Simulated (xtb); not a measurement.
xtb input:

```bash
xtb mol.xyz --gfn 2 --sp --chrg 0 --uhf 1
```
mol.xyz:
```
13

C      2.12556985    -0.03920391     0.07589669
C      0.78921831    -0.68892799     0.16913768
B     -0.58267378    -0.00716705    -0.01705773
N     -1.76526280    -0.79116795     0.11095876
N     -0.67260427     1.38263037    -0.31207197
H      2.74481987    -0.49976362    -0.70465016
H      2.06797633     1.02843463    -0.14441276
H      2.69375699    -0.14892327     1.00850097
H      0.82108144    -1.75385067     0.39212308
H     -1.73536549    -1.77265254     0.31899469
H     -2.69788622    -0.43200693     0.00635775
H      0.13478951     1.96958662    -0.41144346
H     -1.53946295     1.87356549    -0.44259511
```

Q: Predict the final energy.

A: -15.40442 Eh (GFN2-xTB).
